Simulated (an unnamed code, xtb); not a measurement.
System: SnCl, charge 0, multiplicity 2. SMILES: [Sn][Cl]

Atoms: Sn1, Cl2. Bonds: Sn1-Cl2.

Optimised bond lengths (Å) and angles (degrees) at several levels: GFN1-xTB with xtb; HF/def2-TZVP with the unnamed code; SVWN5/def2-TZVP with the unnamed code; r2SCAN/def2-TZVP with the unnamed code; B3LYP-D3(BJ)/def2-TZVP with the unnamed code; PBE0/def2-TZVP with the unnamed code; MP2/def2-TZVP with the unnamed code.

```
coordinate  GFN1-xTB  HF/def2-TZVP  SVWN5/def2-TZVP  r2SCAN/def2-TZVP  B3LYP-D3(BJ)/def2-TZVP  PBE0/def2-TZVP  MP2/def2-TZVP
----------  --------  ------------  ---------------  ----------------  ----------------------  --------------  -------------
Sn1-Cl2        2.403         2.382            2.348             2.370                   2.394           2.368          2.377
```
